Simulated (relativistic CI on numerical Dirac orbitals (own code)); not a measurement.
**At XXV: sensitivity of the levels to the model**

Base calculation: Dirac-Coulomb-Breit CI, KLI orbitals optimised for each configuration, model QED (radiative potential, 1s self-energy scaled to tabulated hydrogen-like ionisation energies), unscaled Slater integrals.

Configurations in the expansion (outside the closed core [Kr]): 4d10 4f14 5s, 4d10 4f14 5p, 4d10 4f13 5s2, 4d10 4f14 5d, 4d10 4f13 5s 5p, 4d10 4f14 5f, 4d10 4f14 5g, 4d10 4f13 5s 5d, 4d10 4f14 6s, 4d10 4f14 6p, 4d10 4f13 5s 5f, 4d9 4f14 5s2, 4d10 4f13 5s 6s, 4d10 4f14 6d, 4d10 4f13 5s 6p, 4d10 4f14 6f, 4d9 4f14 5s 5p, 4d10 4f13 5s 5g, 4d10 4f14 7s, 4d10 4f13 5s 6d. Double excitations out of closed p, d and f shells are left out; levels of such configurations are missing from the list, as are those of other unlisted configurations, and high levels can miss mixing partners.

Variants: (1) non-relativistic limit. Shifts of the energy above 4d10 4f14 5s 2S_1/2, in cm⁻¹, for the lowest level and the first level of each name with at least 55 % of one term (blank where a level changes its place among those of its configuration and J or its character, or is not in the variant):

```tsv
Level	Base	Δ(1)
4d10 4f14 5s 2S_1/2	0	0
4d10 4f14 5p 2P°_1/2	433560	-64074
4d10 4f13 5s2 2F°_7/2	560814	+628196
4d10 4f13 5s2 2F°_5/2	613844	+575166
4d10 4f14 5p 2P°_3/2	769011	-399525
4d10 4f13 5s 5p 4G_5/2	991617	+504667
4d10 4f13 5s 5p 4G_11/2	1271667	+224617
4d10 4f13 5s 5p 2D_3/2	1281889	+227151
4d10 4f13 5s 5p 4F_9/2	1291749	
4d10 4f13 5s 5p 4D_1/2	1315908	+171348
4d10 4f13 5s 5p 2G_9/2	1334038	
4d10 4f13 5s 5p 2F_7/2	1380619	
4d10 4f13 5s 5p 2F_5/2	1433526	
4d10 4f14 5d 2D_3/2	1457154	-429286
```

At this charge transitions that keep the count of f electrons are usually good to a few per cent. Levels that differ in their count of f electrons can be misplaced by several ten thousand cm⁻¹, since the correlation energy of f electrons is missing or only estimated; rates across such gaps can be off by orders of magnitude.

Ionisation energy from one configuration of each of the two ions, the ground ones as tabulated or assumed: base 727.772 eV. The NIST ASD value (theoretical) is 750 ± 40 eV.

LS names give the leading component of a level, which can be under half, so a name can repeat, a term be missing and a line seem to break the LS rules.

Cost: of two timed runs behind this, the shorter took 1.3 s of wall time and the longer 2.7 s, on one thread of Intel Xeon Platinum 8375C (Ice Lake). The hosts were shared, so the times are rough.
